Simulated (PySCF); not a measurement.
C4H3ClF2, SMILES CC(Cl)=C=C(F)F. Heavy atoms are numbered as in [CH3:1][C:2]([Cl:3])=[C:4]=[C:5]([F:6])[F:7]. Hydrogens are named by the atom that carries them.

Geometry optimised at B3LYP-D3(BJ)/def2-SVP. This is a generated structure with no PubChem entry under its InChIKey; it may be hypothetical.

These are PySCF with PBE0/def2-TZVP values and carry that method's errors.

ESP charges are fitted to the potential on shells at 1.4 to 2.0 van der Waals radii. Atomic charges (e), one atom of each kind:

```csv
atom,meta-Löwdin,ESP fit,IAO
C1 (CH3),-0.34,-0.53,-0.43
C2,___,0.30,0.05
Cl3,___,-0.11,-0.04
C4,-0.17,-0.36,-0.17
C5,___,0.45,0.56
F6,-0.23,-0.14,-0.24
H on C1,0.14,0.17,0.17
```

Complete the blanks. (Estimate from the structure and the level; the computed values follow.)


- C2, meta-Löwdin: 0.07
- Cl3, meta-Löwdin: -0.06
- C5, meta-Löwdin: 0.53

Give the Mayer and Wiberg (Löwdin basis) orders of the bonds. (Estimate from the structure and the level; the computed values follow.)


```tsv
bond	Mayer	Wiberg
C1–C2	0.99	1.29
C2–Cl3	1.15	1.59
C2–C4	1.79	1.98
C4–C5	1.85	1.96
C5–F6	1.16	1.79
C5–F7	1.16	1.79
```
